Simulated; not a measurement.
All-electron atom: N VI in 2p2 (not the ground configuration).

Calculated with a radial shooting solver on a logarithmic mesh with Libxc functionals: Dirac Kohn-Sham, LDA (Slater exchange, Perdew-Zunger correlation), spin-unpolarised, spherical densities, finite nucleus; open shells are shared between the two j in proportion to 2j + 1; Fermi nuclear charge, rms radius 2.5582 fm.

Energy parts (hartree):
| part | energy |
|---|---|
| total | -10.96798 |
| kinetic | 10.89968 |
| electron-nucleus | -23.10963 |
| Hartree | 2.38138 |
| exchange-correlation | -1.13941 |

Orbitals (lengths in bohr, moments of r in powers of bohr; r(max) is where P^2 peaks; r(90%) holds 90 % of the orbital's charge):
| orbital | occ. | eigenvalue (hartree) | <1/r> | r(max) | r(90%) |
|---|---|---|---|---|---|
| 2p1/2 | 0.666667 | -4.47278 | 1.652 | 0.6010 | 1.23 |
| 2p3/2 | 1.33333 | -4.46940 | 1.650 | 0.6016 | 1.23 |

The highest occupied level is 2p3/2 at -121.62 eV. The electron density at the nucleus is 0.003784 e/bohr^3. The density falls to 0.001 e/bohr^3 at r = 1.95 bohr.

Timing: the run behind this took 0.02 s (wall time) on one thread (processor not recorded).
